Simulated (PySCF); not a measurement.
**Electron correlation in Db⁹⁹⁺ (dubnium, charge +99)**

Starting occupation: [He] 2s2 2p2, 2p1/2 with m_j = -1/2, +1/2. Computed with PySCF 2.14 in an uncontracted even-tempered set (16 s from 110 bohr⁻², ratio 2.4; 14 p from 150 bohr⁻², ratio 2.4; 5 d from 470 bohr⁻², ratio 2.6; 4 f from 710 bohr⁻², ratio 2.6), with X2C-1e with screened-nucleus spin-orbit coupling, Gaussian nucleus. Frozen: nothing; 6 electrons correlated; the 26 highest virtual spinors left out.

MP2 pair energies summed by pair of shells (mhartree):

```csv
pair,energy,share (%)
1s1/2-1s1/2,-102.90,27.8
2p1/2-2s1/2,-71.61,19.3
2s1/2-2s1/2,-67.89,18.3
1s1/2-2s1/2,-45.07,12.2
2p1/2-2p1/2,-45.00,12.2
1s1/2-2p1/2,-37.65,10.2
```

Total MP2 correlation energy: -370.12 mhartree.

At this charge the one-electron X2C treatment keeps the bare 1/r₁₂, with no two-electron picture change or Breit term. That inflates the 1s pair energies well beyond their four-component values.

Run time: the PySCF run behind this took 0.55 s of wall time on one thread of Arm Neoverse V1. The host was shared, so the time is rough. Work shared with other runs, such as the integrals, isn't counted.
